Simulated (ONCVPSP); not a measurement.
# PBEsol ONCV dataset for rhenium, fully relativistic all-electron reference.

Input for ONCVPSP 4.0.1:

```
# ATOM AND REFERENCE CONFIGURATION
# atsym  z   nc   nv     iexc    psfile
  Re 75.00   11    2  -116133      upf
#
#   n    l    f
    1    0    2.00
    2    0    2.00
    2    1    6.00
    3    0    2.00
    3    1    6.00
    3    2   10.00
    4    0    2.00
    4    1    6.00
    4    2   10.00
    4    3   14.00
    5    0    2.00
    5    1    6.00
    5    2    4.00
#
# PSEUDOPOTENTIAL AND OPTIMIZATION
# lmax
    2
#
#   l,   rc,      ep,       ncon, nbas, qcut
    0    1.60    0.32    4    8    5.20
    1    1.30    0.00    4    8    5.80
    2    1.80    0.00    4    8    5.70
#
# LOCAL POTENTIAL
# lloc, lpopt,  rc(5),   dvloc0
    4    5    0.85    6.00
#
# VANDERBILT-KLEINMAN-BYLANDER PROJECTORs
# l, nproj, debl
    0    1    1.00
    1    1    0.60
    2    3    2.00
#
# MODEL CORE CHARGE
# icmod, fcfact, rcfact
    3    2.25    1.75
#
# LOG DERIVATIVE ANALYSIS
# epsh1, epsh2, depsh
   -4.00    5.00    0.02
#
# OUTPUT GRID
# rlmax, drl
    6.00    0.01
#
# TEST CONFIGURATIONS
# ncnf
    4
# nvcnf
#   n    l    f
    3
    5    1    6.00
    5    2    5.00
    6    0    2.00
#
    3
    5    1    6.00
    5    2    5.00
    6    0    1.00
#
    2
    5    1    6.00
    5    2    5.00
#
    3
    5    1    5.00
    5    2    5.00
    6    0    2.00
#
```

Command:

```bash
oncvpspr.x < Re.dat > Re.out
```

Output (shortened: citation, most of the input echo, consistency checks and plot data are left out):

```
ONCVPSP  (Optimized Norm-Conservinng Vanderbilt PSeudopotential)
relativistic version 4.0.1

#   n    l    f        energy (Ha)
    1    0    2.00    -2.6300473D+03
    2    0    2.00    -4.5659681D+02
    2    1    6.00    -3.8405049D+02    -4.3693456D+02
    3    0    2.00    -1.0654033D+02
    3    1    6.00    -8.6286997D+01    -9.7770416D+01
    3    2   10.00    -6.9072751D+01    -7.1565906D+01
    4    0    2.00    -2.3091787D+01
    4    1    6.00    -1.6753264D+01    -1.9435657D+01
    4    2   10.00    -1.0258037D+01    -1.0753616D+01
    4    3   14.00    -2.6108779D+00    -2.7033262D+00
    5    0    2.00    -4.2203205D+00
    5    1    6.00    -2.6981321D+00    -3.1092840D+00
    5    2    4.00    -1.1987565D+00    -1.2397710D+00

Reference configufation results
  iterations    24
  all-electron total energy (Ha)   -1.67109736D+04

Begin loop to  construct optimized pseudo wave functions
and semi-local pseudopoentials for all angular momenta

WARNING wellstate: moderately localized bound state found for n= 6 l=  0
WARNING scattering state with energy  0.05000000
WARNING will be used for the first projector

   Wellstate for l =  0  n =  8 kap= -1
     eigenvalue =   0.0500
     asymptotic potential =   0.5500
     half-point radius =  6.5234

Calculating optimized projector #   1

 for l=   0

    Fraction of norm inside rc  0.027868
    Optimizing pswf for qcut=   5.21 a_B^-1,  ecut=  13.56 Ha

optimize: ERROR ps0norm > uunorm, code will stop
```

The run stopped because the continuity conditions at rc already need more norm inside rc than the all-electron wave has, so norm conservation cannot be met.

The run took about 0.36 s on one core of a shared server CPU.
